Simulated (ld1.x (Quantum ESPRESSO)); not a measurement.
Building the PAW potential for americium (BP86, scalar-relativistic).

* Element: americium (Am)
* Generator: ld1.x (Quantum ESPRESSO) 7.5
* Type: PAW
* Functional: BP86
* Relativity: scalar-relativistic
* Frozen core: [Xe] 4f14 5d10 5f7
* Valence charge: 10
* Reference configuration: 6s2 6p6 6d0 7s1 7p1
* Partial waves: 6s (bound): rcut 2.45, rcutus 2.85 bohr; 7s (bound): rcut 2.45, rcutus 2.85 bohr; 6p (bound): rcut 2.50, rcutus 2.65 bohr; 7p (bound): rcut 2.50, rcutus 2.65 bohr; 6d (bound, empty): rcut 2.50, rcutus 2.95 bohr; 6d channel at 0.6 Ry: rcut 2.50, rcutus 2.95 bohr
* Local potential: all-electron potential smoothed inside 2.20 bohr (lloc = -1)
* Core correction: Bessel-smoothed model core inside 2.20 bohr
* Augmentation charge: BESSEL, radius 2.75 bohr

All-electron outer shells of the reference configuration (BP86, scalar-relativistic, ld1.x):

```json
{"shell": "5d", "level (eV)": "-112.85", "outermost node (bohr)": "0.41", "outermost maximum (bohr)": "0.75"}
{"shell": "6s", "level (eV)": "-52.58", "outermost node (bohr)": "0.73", "outermost maximum (bohr)": "1.26"}
{"shell": "6p", "level (eV)": "-24.60", "outermost node (bohr)": "0.83", "outermost maximum (bohr)": "1.52"}
{"shell": "7s", "level (eV)": "-5.02", "outermost node (bohr)": "1.65", "outermost maximum (bohr)": "3.35"}
{"shell": "5f", "level (eV)": "-4.22", "outermost node (bohr)": "0.41", "outermost maximum (bohr)": "0.96"}
{"shell": "6d", "level (eV)": "-2.49", "outermost node (bohr)": "1.01", "outermost maximum (bohr)": "2.39"}
{"shell": "7p", "level (eV)": "-1.78", "outermost node (bohr)": "2.13", "outermost maximum (bohr)": "5.00"}
```

Task: Is the overlap operator S = 1 + Σ q|β⟩⟨β| positive definite (Bessel basis up to 400 Ry)?

Result: No: its lowest eigenvalue is -0.035, in the p channel, so the generalised eigenproblem breaks down once the basis is large enough.

Its largest configuration-test error is -5.8 meV (6s2 6p6 6d0 7s2 7p0). Test run stopped at test 2 of 7 (negative rho).

The ghost test of this file was not conclusive. Its overlap operator is not positive definite in a basis up to 400 Ry (lowest eigenvalue p -0.03), so the file is unfit for use: the generalised eigenproblem breaks down once the basis is large enough, and its test numbers describe a broken file.

Time and hardware: the calculation behind this needed 4.7 s of wall time on one thread (processor not recorded).
